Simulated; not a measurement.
Rn34+, 52 electrons, occupied as [Kr] 4d10 4f6.

All-electron calculation, scalar-relativistic Kohn-Sham, PBEsol, spin-polarised, spherical densities, finite nucleus; open shells are filled with parallel spins first (spin-orbit coupling, left out, can overturn this in heavy ions); Fermi nuclear charge, rms radius 5.6915 fm. Program: a radial shooting solver on a logarithmic mesh with Libxc functionals.

Energy parts (Ry):
| part | energy |
|---|---|
| total | -45856.3667 |
| kinetic | 52707.8563 |
| electron-nucleus | -110207.7204 |
| Hartree | 12371.6434 |
| exchange-correlation | -728.1461 |

Orbitals (lengths in bohr, moments of r in powers of bohr; <r^-3> diverges for s and p1/2; r(max) is where P^2 peaks; r(90%) holds 90 % of the orbital's charge):
orbital  occ.  eigenvalue (Ry)  r(90%)  <r^-3>    r(max)
1s up       1        -7332.582  0.0277       -  0.009131
1s down     1        -7332.584  0.0277       -  0.009131
2s up       1        -1410.052  0.0986       -   0.05344
2s down     1        -1410.024  0.0986       -   0.05344
2p up       3        -1210.222  0.0948   35830   0.04490
2p down     3        -1210.199  0.0947   35840   0.04490
3s up       1        -414.0455   0.239       -    0.1507
3s down     1        -413.4348   0.239       -    0.1506
3p up       3        -357.4208   0.247    8523    0.1517
3p down     3        -356.7900   0.247    8548    0.1516
3d up       5        -303.2775   0.232    1001    0.1237
3d down     5        -302.7900   0.231    1004    0.1236
4s up       1        -161.2437   0.489       -    0.3309
4s down     1        -160.3775   0.490       -    0.3311
4p up       3        -141.7034   0.520    2429    0.3480
4p down     3        -140.8895   0.521    2413    0.3482
4d up       5        -120.7855   0.539   269.5    0.3471
4d down     5        -119.9766   0.540   267.3    0.3475
4f up       6        -99.16623   0.528   63.29    0.2949
4f down     0        -98.23465   0.530   62.96    0.2957

The highest occupied level is 4f up at -1349.2 eV. The spin density at the nucleus is -73.9 e/bohr^3 (1s 0.2, 2s -17.4, 3s -145.3, 4s 88.6). For comparison, the ionisation energy in NIST's Atomic Spectra Database is 1390 eV (theoretical). In exact Kohn-Sham theory the highest level is minus the ionisation energy, but local and semilocal functionals leave it too shallow, through self-interaction and a potential that decays too fast; potentials with the right tail come closer. Spin moment in Bohr magnetons: 6. The density falls to 0.001 e/bohr^3 at r = 1.09 bohr. The electron density at the nucleus is 4.084e+06 e/bohr^3 (large components only). Summed over all electrons, <r^2> = 4.101 bohr^2, which gives a Langevin (diamagnetic) susceptibility term of -3.25 x 10^-6 cm^3/mol.

Run time: the run behind this took 0.34 s (wall time) on one thread (processor not recorded).
